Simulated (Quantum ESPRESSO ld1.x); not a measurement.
Values are calculated unless marked as measured or tabulated.
F, configuration [He] 2s2 2p(up 2.875, down 2.125) (fractional occupations, a model configuration).

Code: ld1.x of Quantum ESPRESSO 7.5. Model: scalar-relativistic Kohn-Sham, LDA (Slater exchange, VWN5 correlation), spin-polarised, spherical densities, point nucleus.

Energy parts (eV):
part                    energy
total                 -2699.37
kinetic                2692.50
electron-nucleus      -6478.74
Hartree                1349.25
exchange-correlation   -262.38

Orbitals (lengths in bohr, moments of r in powers of bohr):
1s up: occ. 1; eigenvalue (eV) -659.202; <r> 0.1773; <r^4> 0.004710
1s down: occ. 1; eigenvalue (eV) -658.574; <r> 0.1772; <r^4> 0.004693
2s up: occ. 1; eigenvalue (eV) -30.2235; <r> 1.006; <r^4> 3.087
2s down: occ. 1; eigenvalue (eV) -28.9997; <r> 1.015; <r^4> 3.237
2p up: occ. 2.875; eigenvalue (eV) -11.8541; <r> 1.091; <r^4> 6.917
2p down: occ. 2.125; eigenvalue (eV) -10.6668; <r> 1.120; <r^4> 7.974

The highest occupied level is 2p down at -10.667 eV. Spin moment in Bohr magnetons: 0.75. Summed over all electrons, <r^2> = 10.74 bohr^2, which gives a Langevin (diamagnetic) susceptibility term of -8.51 x 10^-6 cm^3/mol.

Run time: the calculation behind this took 1.1 s of wall time on one thread (processor not recorded).
